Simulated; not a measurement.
Question: The mean radii <r> (bohr) of the occupied orbitals of an atom or ion are listed with their occupations. Method: scalar-relativistic Kohn-Sham, PBEsol, spin-unpolarised, spherical densities, finite nucleus; Fermi nuclear charge, rms radius of each element as measured or else 0.836 A^(1/3) + 0.57 fm; computed with a radial shooting solver on a logarithmic mesh with Libxc functionals.

| orbital | occ. | <r> |
|---|---|---|
| 1s | 2 | 0.01344 |
| 2s | 2 | 0.05642 |
| 2p | 6 | 0.05270 |
| 3s | 2 | 0.1456 |
| 3p | 6 | 0.1500 |
| 3d | 10 | 0.1365 |
| 4s | 2 | 0.3149 |
| 4p | 6 | 0.3395 |
| 4d | 10 | 0.3521 |
| 4f | 14 | 0.3473 |
| 5s | 2 | 0.6526 |
| 5p | 6 | 0.7345 |
| 5d | 10 | 0.8583 |
| 6s | 2 | 1.409 |
| 6p | 6 | 1.692 |
| 5f | 3 | 1.272 |

Name the element and its charge.

Answer: Z = 93, neptunium, charge +4: Np4+ in [Rn] 5f3. The 1s radius gives Z: for a bare nucleus <r> = (2 gamma + 1)/(2Z) with gamma = sqrt(1 - (Z/c)^2), 0.01327 bohr for Z = 93, and screening makes it slightly larger (0.01344 here). The occupations add up to 89, and the charge is Z minus that.

The run behind this took 0.27 s (wall time) on one thread (processor not recorded).
